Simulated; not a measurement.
All-electron atom: Rn LII in [Ar] 3d10 4s2 4p5.

Calculated with a radial shooting solver on a logarithmic mesh with Libxc functionals: Dirac Kohn-Sham, PBE, spin-unpolarised, spherical densities, finite nucleus; open shells fill j = l - 1/2 first; Fermi nuclear charge, rms radius 5.6915 fm.

Energy parts (hartree):
total: -21687.6696
kinetic: 26037.0549
electron-nucleus: -51520.7237
Hartree: 4111.1440
exchange-correlation: -315.1448

Orbitals (lengths in bohr, moments of r in powers of bohr; r(max) is where P^2 peaks; r(90%) holds 90 % of the orbital's charge):
[
 {"orbital": "1s1/2", "occ.": "2", "eigenvalue (hartree)": "-3715.067", "r(max)": "0.009127", "r(90%)": "0.0277", "<r^2>": "0.0003155", "<1/r>": "109.2", "small-component weight": "1.09e-01"},
 {"orbital": "2s1/2", "occ.": "2", "eigenvalue (hartree)": "-757.6854", "r(max)": "0.05363", "r(90%)": "0.0983", "<r^2>": "0.004687", "<1/r>": "27.27", "small-component weight": "2.54e-02"},
 {"orbital": "2p1/2", "occ.": "2", "eigenvalue (hartree)": "-733.3888", "r(max)": "0.03888", "r(90%)": "0.0856", "<r^2>": "0.003269", "<1/r>": "27.23", "small-component weight": "2.55e-02"},
 {"orbital": "2p3/2", "occ.": "4", "eigenvalue (hartree)": "-632.1146", "r(max)": "0.04704", "r(90%)": "0.0980", "<r^2>": "0.004436", "<1/r>": "21.11", "small-component weight": "2.21e-02"},
 {"orbital": "3s1/2", "occ.": "2", "eigenvalue (hartree)": "-257.1714", "r(max)": "0.1500", "r(90%)": "0.236", "<r^2>": "0.02950", "<1/r>": "10.14", "small-component weight": "8.88e-03"},
 {"orbital": "3p1/2", "occ.": "2", "eigenvalue (hartree)": "-246.3853", "r(max)": "0.1392", "r(90%)": "0.227", "<r^2>": "0.02658", "<1/r>": "10.05", "small-component weight": "8.82e-03"},
 {"orbital": "3p3/2", "occ.": "4", "eigenvalue (hartree)": "-222.6652", "r(max)": "0.1551", "r(90%)": "0.249", "<r^2>": "0.03229", "<1/r>": "8.446", "small-component weight": "7.88e-03"},
 {"orbital": "3d3/2", "occ.": "4", "eigenvalue (hartree)": "-205.5414", "r(max)": "0.1197", "r(90%)": "0.223", "<r^2>": "0.02426", "<1/r>": "8.328", "small-component weight": "7.72e-03"},
 {"orbital": "3d5/2", "occ.": "6", "eigenvalue (hartree)": "-200.5117", "r(max)": "0.1239", "r(90%)": "0.229", "<r^2>": "0.02577", "<1/r>": "7.984", "small-component weight": "7.47e-03"},
 {"orbital": "4s1/2", "occ.": "2", "eigenvalue (hartree)": "-122.2824", "r(max)": "0.3177", "r(90%)": "0.455", "<r^2>": "0.1161", "<1/r>": "4.863", "small-component weight": "3.93e-03"},
 {"orbital": "4p1/2", "occ.": "2", "eigenvalue (hartree)": "-117.5297", "r(max)": "0.3120", "r(90%)": "0.453", "<r^2>": "0.1135", "<1/r>": "4.790", "small-component weight": "3.86e-03"},
 {"orbital": "4p3/2", "occ.": "3", "eigenvalue (hartree)": "-109.6258", "r(max)": "0.3369", "r(90%)": "0.484", "<r^2>": "0.1304", "<1/r>": "4.238", "small-component weight": "3.56e-03"}
]

The highest occupied level is 4p3/2 at -2983.1 eV. For comparison, the ionisation energy in NIST's Atomic Spectra Database is 3010 eV (theoretical). In exact Kohn-Sham theory the highest level is minus the ionisation energy, but local and semilocal functionals leave it too shallow, through self-interaction and a potential that decays too fast; potentials with the right tail come closer. The density falls to 0.001 e/bohr^3 at r = 0.86 bohr. Summed over all electrons, <r^2> = 1.378 bohr^2, which gives a Langevin (diamagnetic) susceptibility term of -1.09 x 10^-6 cm^3/mol. The electron density at the nucleus is 3.766e+06 e/bohr^3.

Beside tabulated values, note that spin-unpolarised runs miss the spin-polarisation part of the exchange energy of open shells.

Run time: the run behind this took 0.08 s of wall time on one thread (processor not recorded).
